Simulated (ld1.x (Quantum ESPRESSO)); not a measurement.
## How hard is this Po TM potential?

polonium, norm-conserving Troullier–Martins (Kleinman–Bylander form), made with ld1.x (Quantum ESPRESSO) 7.5 (PBE, fully relativistic). Core [Xe] 4f14 5d10, reference 6s1.75 6p4.25. Waves: 6s (bound): rc 1.85 bohr; 6d channel at 0.25 Ry: rc 2.35 bohr; 6p (bound): rc 2.50 bohr. Local part: the p channel. Core correction: none.

Open shells are filled in proportion to 2j + 1 (rel_dist='average').

The pseudo-atom Hamiltonian at the reference potential is diagonalised in spherical Bessel functions j_l(qr) that vanish at 20 bohr, with q² up to the cutoff. All-electron valence levels (Ry): 6s -1.2530, 6p1/2 -0.5582, 6p3/2 -0.3776.

Problem. How do the lowest levels (Ry) of each channel move with the cutoff, and are there ghosts?

Solution.

| cutoff (Ry) | s #1 | s #2 | d3/2 #1 | d3/2 #2 | d5/2 #1 | p1/2 #1 | p3/2 #1 | f #1 | f #2 | Σ f·Δε (mRy) |
| --- | --- | --- | --- | --- | --- | --- | --- | --- | --- | --- |
| 8 | -1.1958 | -0.0489 | -0.0698 | 0.0710 | 0.0154 | -0.4144 | -0.4144 | 0.1102 | 0.2301 | 155.2 |
| 10 | -1.2258 | -0.0512 | -0.1535 | 0.0673 | 0.0054 | -0.4210 | -0.4210 | 0.1102 | 0.2301 | 74.9 |
| 12 | -1.2367 | -0.0521 | -0.6123 | 0.0620 | -0.0332 | -0.4250 | -0.4250 | 0.1102 | 0.2301 | 38.6 |
| 18 | -1.2395 | -0.0523 | -11.4008 | 0.0539 | -2.0239 | -0.4267 | -0.4267 | 0.1102 | 0.2301 | 26.6 |
| 21 | -1.2427 | -0.0525 | -17.0607 | 0.0526 | -4.5550 | -0.4268 | -0.4268 | 0.1102 | 0.2301 | 20.6 |
| 25 | -1.2465 | -0.0528 | -21.3749 | 0.0519 | -6.9234 | -0.4272 | -0.4272 | 0.1102 | 0.2301 | 12.4 |
| 30 | -1.2508 | -0.0530 | -24.9663 | 0.0514 | -9.3161 | -0.4274 | -0.4274 | 0.1102 | 0.2301 | 4.1 |
| 35 | -1.2524 | -0.0531 | -26.3295 | 0.0513 | -10.5532 | -0.4274 | -0.4274 | 0.1102 | 0.2301 | 1.3 |
| 45 | -1.2525 | -0.0532 | -27.0812 | 0.0512 | -11.5361 | -0.4274 | -0.4274 | 0.1102 | 0.2301 | 1.0 |
| 50 | -1.2527 | -0.0532 | -27.3564 | 0.0512 | -11.8897 | -0.4274 | -0.4274 | 0.1102 | 0.2301 | 0.6 |
| 55 | -1.2529 | -0.0532 | -27.4966 | 0.0512 | -12.0487 | -0.4274 | -0.4274 | 0.1102 | 0.2301 | 0.3 |
| 400 | -1.2531 | -0.0532 | -27.6536 | 0.0511 | -12.2037 | -0.4274 | -0.4274 | 0.1102 | 0.2301 | 0.0 |

Result: ghost states, extra bound levels that the all-electron valence spectrum of the same l lacks: d3/2 at -376.2 eV, d5/2 at -166.0 eV (a true bound ghost makes a file unfit for plane-wave use); 10 mRy is reached at 30 Ry and 1 mRy at 45 Ry.

Note: ghost states, extra bound levels that the all-electron valence spectrum of the same l lacks: d3/2 at -376.2 eV, d5/2 at -166.0 eV. A true bound ghost makes a file unfit for plane-wave use. The potential misses its own reference levels by up to 1.8 eV, so it is not fit for use. Its largest configuration-test error is +672 meV.

Time and hardware: the calculation behind this needed 2.2 s on one thread (processor not recorded).
